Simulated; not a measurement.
Reactions of C$_{3}$H$_{6}$OS, SMILES `COCC=S`.

Calculated with an electronic-structure code (gas phase, PBE0-D4/def2-TZVP geometries, no zero-point term in ΔE). CCSD(T)/CBS adds triple-zeta CCSD(T) − MP2 to the extrapolated MP2 energy (def2 sets, frozen cores). This one scheme is used for every species. DFT in def2-TZVPP. B3LYP here is the variant with VWN-RPA as its local correlation; programs differ in this. One conformer a species, not always the lowest.

| reaction | MP2/CBS(def2) (kJ/mol) | PBE-D4 (kJ/mol) | B3LYP-D4 (kJ/mol) |
| --- | --- | --- | --- |
| `COCC=S` + `N#CO` → `COC#N` + `OCC=S` | -18 | -25 | -20 |
| `COCC=S` + H₂S → `S=CS` + dimethyl ether | -15 | -27 | -19 |
| `COCC=S` + `OCF` → `COCF` + `OCC=S` | -14 | -23 | -16 |
| `COCC=S` + `OC=S` → `S=COC=S` + dimethyl ether | 21 | 11 | 13 |
| `COCC=S` + H₂ → dimethyl ether + `C=S` | -26 | -26 | -33 |
| `COCC=S` + `BN` → `BNCOC` + `C=S` | 35 | 34 | 32 |
| `COCC=S` + `[SiH3]S` → `[SiH3]SCC=S` + CH₃OH | -41 | -33 | -28 |

Q: Give the CCSD(T)/CBS values in the same order. (Best estimate.)

A: the program gave: -16, -8, -13, 24, -33, 30, -31 kJ/mol.

Largest T1 diagnostic: 0.018, for `S=COC=S`.

Wall-clock times of runs on species here (2 to 13 atoms): PBE-D4/def2-TZVPP single point (18 runs), 0.1 to 3.2 s each; PBE0-D4/def2-TZVP vibrational analysis (17 runs), 0.15 s to 4 min each. They ran on 2 to 4 threads of various AMD EPYC, Arm Neoverse and Intel Xeon processors (where recorded). Some hosts were shared, so the times are rough. The program was a development build.
